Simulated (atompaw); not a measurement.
**PBE PAW (atompaw) dataset for Ga (Z = 31), scalar-relativistic all-electron reference.**

The input file (atompaw 4.2.0.5):

```
Ga 31
GGA-PBE scalarrelativistic loggrid 1500 logderivrange -4 5 226
4 4 3 0 0 0
4 0 1.5
4 1 0
0 0 0
c
c
c
v
c
c
v
v
2
2.20 2.00 2.20 1.90
y
-0.95
n
y
0.05
n
y
2.45
n
custom rrkj gramschmidtortho sinc
3 0.5 troulliermartins
2.20
1.50
2.20
2.20
1.35
1.35
PWSCFOUT
UPFDX 0.0125d0 UPFXMIN -7.d0 UPFZMESH 31.d0
END
```

Command:

```bash
atompaw < Ga.input > Ga.log
```

The program printed (summary file):

```
[... start of the log left out ...]
   Valence                  :     -276.61568663625962

 PAW parameters:
       lmax =            2
         rc =    2.2123770706527006
        irc =         1073
   rc_shape =    2.0001562672745261
    rc_vloc =    2.2123770706527006
    rc_core =    1.9018054861626086
   Vloc: Norm-conserving Troullier-Martins with l= 3;e=   5.0000E-01
   Projector type: RRKJ pseudization + Gram-Schmidt ortho.
   Sinc^2 compensation charge shape zeroed at   2.0002E+00

 Number of basis functions     6
 No.   n  nodes  l      Energy         Cp coeff         Occ
  1    4    3    0   -0.1550507E+01  0.1000000E+01  0.1500000E+01
  2  999    4    0   -0.9500000E+00 -0.1429608E+00  0.0000000E+00
  3    4    2    1   -0.9761236E+00  0.1000000E+01  0.0000000E+00
  4  999    3    1    0.5000000E-01  0.8835819E-02  0.0000000E+00
  5    3    0    2   -0.2442326E+01  0.1000000E+01  0.1000000E+02
  6  999    1    2    0.2450000E+01  0.7441939E+00  0.0000000E+00

 Eigenvalues of overlap operator (in the basis of projectors):
    1       -1.29911516E-01
    2        1.99601775E-01
    3        8.95861509E-01
    4        1.88103115E+00
    5        3.61908893E+00
    6        7.59277813E+01

The overlap operator has at least one negative eigenvalue!
It might be not positive definite...
Program is stopping.
This probably means that your projectors are too similar
or that your PAW basis is incomplete.
Advice: try to change your input parameters (f.i. : reference energies).
```

The run stopped because the overlap operator built from these waves and projectors is not positive definite.

The run took about 1.8 s on one core of a shared server CPU.
